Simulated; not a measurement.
# Ligand exchange: Mo(CH3)2O2 + SnH(CH3)2(OH) → Mo(CH3)(OH)O2 + SnH(CH3)3

Species: Mo(CH3)2O2, singlet; SnH(CH3)2(OH), singlet; Mo(CH3)(OH)O2, singlet; SnH(CH3)3, singlet. The partners trade CH3 for OH: Mo–CH3 and Sn–OH bonds give way to Mo–OH and Sn–CH3.

Shapes, held fixed at every level: PBE0-D4/def2-TZVP. Flexible molecules stand in one conformer, not always the lowest. Programs: an electronic-structure code. The zero-point and thermal change to 298 K, harmonic and unscaled (PBE0-D4/def2-TZVP), is +2.7 kJ/mol.

| level | kind | ΔH(298 K) (kJ/mol) | less CCSD(T)/def2-TZVPP | core time (sum over the molecules) |
| --- | --- | --- | --- | --- |
| HF/def2-TZVPP | Hartree–Fock | -70.6 | +2.3 | – |
| SPW92/def2-TZVPP | LDA | -80.1 | -7.2 | 20 s |
| r2SCAN0-D4/def2-TZVPP | global hybrid | -73.8 | -0.9 | 76 s |
| wB97M-V/def2-TZVPP | range-separated hybrid | -73.9 | -1.0 | 2.8 min |
| wB97X-V/def2-TZVPP | range-separated hybrid | -74.7 | -1.8 | 2 min |
| CCSD(T)/def2-SVP | coupled cluster or CI | -83.8 | -10.9 | 2.5 min |
| CCSD/def2-SVP | coupled cluster or CI | -81.4 | -8.5 | – |
| CCSD(T)/def2-TZVPP | coupled cluster or CI | -72.9 | 0.0 | 61 min |

The highest level, CCSD(T)/def2-TZVPP, gives ΔH(298 K) = -72.9 kJ/mol; the levels span -83.8 to -70.6. The column of differences is taken from that level and isn't an error. No measured value is set beside it here. T1 is large for Mo(CH3)2O2, so single-reference values are less sure there. For atoms past krypton def2 sets carry core potentials with scalar relativity. Correlated rows may include outer-core shells of Mo, Sn, which these sets cover unevenly. Core time is wall time times threads, on shared x86 and Arm servers, and rough.

Cost: 28 timed runs behind this (inputs of 9 to 14 atoms) needed 1.1 s to 4.9 min of wall time each (median 8.3 s), on 4 threads of various Arm Neoverse and Intel Xeon processors (where recorded). For example: r2SCAN0-D4/def2-TZVPP single point (4 runs), 3.3 to 6 s each; CCSD(T)/def2-TZVPP single point (4 runs), 2.3 to 4.9 min each. The times give a sense of scale, and aren't a controlled comparison. Some hosts were shared with other jobs. The program was a development build.
